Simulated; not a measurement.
All-electron atom: neutral boron in [He] 2p1 3d2 (not the ground configuration). Method: Dirac Kohn-Sham, PBE, spin-unpolarised, spherical densities, point nucleus; open shells are shared between the two j in proportion to 2j + 1; computed with a radial shooting solver on a logarithmic mesh with Libxc functionals.

X-ray form factor f0, the Fourier transform of the density (f0(0) = 5):

sin(theta)/lambda (1/angstrom),f0 (electrons)
0.05,3.836
0.1,2.825
0.15,2.502
0.2,2.298
0.25,2.118
0.3,1.967
0.4,1.737
0.5,1.561
0.6,1.405
0.8,1.115
1,0.863
1.25,0.615
1.5,0.436
2,0.224

The run behind this needed 0.09 s of wall time on one thread (processor not recorded).
